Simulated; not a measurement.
The berkelium ion Bk86+, configuration [Ne] 3s1.

Method: non-relativistic Kohn-Sham, LDA (Slater exchange, Perdew-Wang correlation), spin-unpolarised, spherical densities, point nucleus; relativity is left out, which matters for an element this heavy; computed with a radial shooting solver on a logarithmic mesh with Libxc functionals.

Energy parts (eV):
| part | energy |
|---|---|
| total | -501026.03 |
| kinetic | 500990.86 |
| electron-nucleus | -1026772.38 |
| Hartree | 29037.61 |
| exchange-correlation | -4282.12 |

Orbitals (lengths in bohr, moments of r in powers of bohr; <r^-3> diverges for s and p1/2):
[
 {"orbital": "1s", "occ.": "2", "eigenvalue (eV)": "-120775.5", "<r^2>": "0.0003241", "<r^4>": "2.641e-07", "<1/r>": "96.44", "<r^-3>": "-"},
 {"orbital": "2s", "occ.": "2", "eigenvalue (eV)": "-27844.09", "<r^2>": "0.004810", "<r^4>": "0.00003815", "<1/r>": "23.27", "<r^-3>": "-"},
 {"orbital": "2p", "occ.": "6", "eigenvalue (eV)": "-27370.97", "<r^2>": "0.003513", "<r^4>": "0.00002333", "<1/r>": "23.26", "<r^-3>": "34140"},
 {"orbital": "3s", "occ.": "1", "eigenvalue (eV)": "-11939.06", "<r^2>": "0.02489", "<r^4>": "0.0008902", "<1/r>": "10.05", "<r^-3>": "-"},
 {"orbital": "3p", "occ.": "0", "eigenvalue (eV)": "-11769.32", "<r^2>": "0.02216", "<r^4>": "0.0007331", "<1/r>": "10.01", "<r^-3>": "9487"},
 {"orbital": "4s", "occ.": "0", "eigenvalue (eV)": "-6597.185", "<r^2>": "0.07997", "<r^4>": "0.008702", "<1/r>": "5.586", "<r^-3>": "-"}
]

The highest occupied level is 3s at -11939.1 eV. The density falls to 0.001 e/bohr^3 at r = 0.41 bohr. Virial ratio -V/T = 2.00007. The electron density at the nucleus is 6.504e+05 e/bohr^3.

Cost: the calculation behind this took 0.05 s of wall time on one thread (processor not recorded).
